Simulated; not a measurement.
Consider the hydrogenolysis of a C–Si bond: `BC(F)C[SiH3]` + H₂ → `BC(C)F` + SiH₄.

Computed with an electronic-structure code on PBE0-D4/def2-TZVP structures; ΔE is electronic, products minus reactants. CCSD(T)/CBS is the MP2 limit (def2-TZVPP, def2-QZVPP) plus CCSD(T) − MP2 in def2-TZVPP, frozen cores. This one scheme is used for every species. DFT in def2-TZVPP. HSE06 is defined as in plane-wave codes. One conformer a species, not always the lowest.

Question: Is it downhill or uphill in electronic energy at CCSD(T)/CBS, and by how much? (An estimate is asked.)

Answer: the program gave: Downhill: ΔE = -0.28 eV.

Question: What do these levels give: HSE06-D4, PBE, BLYP, HSE06, RPA@PBE/def2-TZVPP, CCSD(T)/def2-SVP, HF/def2-TZVPP, MP2/def2-TZVPP, SCS-MP2/def2-TZVPP, CCSD(T)/def2-TZVPP, MP2/def2-QZVPP, HF/CBS(def2)? (Estimate.)

Answer: Computed: HSE06-D4 -0.29, PBE -0.31, BLYP -0.45, HSE06 -0.35, RPA@PBE/def2-TZVPP -0.34, CCSD(T)/def2-SVP -0.39, HF/def2-TZVPP -0.68, MP2/def2-TZVPP -0.23, SCS-MP2/def2-TZVPP -0.33, CCSD(T)/def2-TZVPP -0.31, MP2/def2-QZVPP -0.22, HF/CBS(def2) -0.68 eV.

Largest T1 diagnostic among the species: 0.012.

Leaving LDA and LC-ωPBE aside and taking each functional with its dispersion term where it has one, the values, not all of them listed here, spread over 0.21 eV, from BHLYP-D4 to revPBE-D4. LDA lies +0.13 eV from PBE without D4. From PBE to PBE0 (25 % exact exchange), in def2-TZVPP and without D4, ΔE moves by −0.05 eV.

Wall times of runs on species here (2 to 13 atoms): BHLYP-D4/def2-TZVPP single point (4 runs), 0.1 to 6 s each; revPBE-D4/def2-TZVPP single point (4 runs), 0.1 to 3.9 s each; PBE0-D4/def2-TZVP relaxation (4 runs), 0.15 to 96 s each; PBE0-D4/def2-TZVP vibrational analysis (4 runs), 0.15 s to 5.4 min each. They ran on 2 to 4 threads of Arm Neoverse V2 (where recorded). Some hosts were shared with other jobs. The program was a development build.
